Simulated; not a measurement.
Reactions of `C[SiH2]S[SiH3]`.

Gas-phase electronic energies from the program, PBE0-D4/def2-TZVP geometries. CCSD(T)/CBS is the MP2 limit (def2-TZVPP, def2-QZVPP) plus CCSD(T) − MP2 in def2-TZVPP, frozen cores. This one scheme is used for every species. Open shells (•) are unrestricted, without spin–orbit coupling. Elements past krypton have def2 core potentials. For Ge, Sn outer-core shells are correlated without core-valence functions, which leaves a few kJ/mol of doubt a bond. Scalar relativity is left out up to krypton. Each species was taken in one conformer, which may not be the lowest.

(1) Order these by ΔE at CCSD(T)/CBS, lowest first. (An estimate is asked.)
A. `C[SiH2]S[SiH3]` + `B[CH2][SnH2][CH3]` → `BC[SiH2]S[SiH3]` + `[CH3][SnH2][CH3]`
B. `C[SiH2]S[SiH3]` + `N[SiH](O)O` → `C[SiH2]N[SiH](O)O` + `[SiH3]S`
C. `C[SiH2]S[SiH3]` + H₂O → `O[SiH2]S[SiH3]` + CH₄
D. `C[SiH2]S[SiH3]` → `CS[SiH3]` + `[SiH2]`
E. `C[SiH2]S[SiH3]` → `[SiH3][S]`• + `C[SiH2]`•
F. `C[SiH2]S[SiH3]` + H–F → `F[SiH2]S[SiH3]` + CH₄
G. `C[SiH2]S[SiH3]` → `[SiH3]S` + `C[SiH]`
H. `C[SiH2]S[SiH3]` + `[F][GeH3]` → `C[SiH2][GeH2][F]` + `[SiH3]S`

Largest T1 diagnostic: 0.014, for `[SiH2]`.

Answers

(1) F (-136.9 kJ/mol), C (-98.9 kJ/mol), B (+9.6 kJ/mol), A (+21.6 kJ/mol), H (+54.0 kJ/mol), G (+303.6 kJ/mol), D (+358.5 kJ/mol), E (+397.0 kJ/mol).

Wall times of runs on species here (2 to 15 atoms): PBE0-D4/def2-TZVPP single point (19 runs), 0.15 to 13 s each on 2 to 4 threads, plus one NVIDIA H100 GPU for one of the runs; PBE0-D4/def2-TZVP vibrational analysis (15 runs), 0.8 s to 8.5 min each on 2 to 4 threads. They ran on various AMD EPYC, Arm Neoverse and Intel Xeon processors (where recorded). Some hosts and some GPUs were shared with other jobs. The program was a development build.
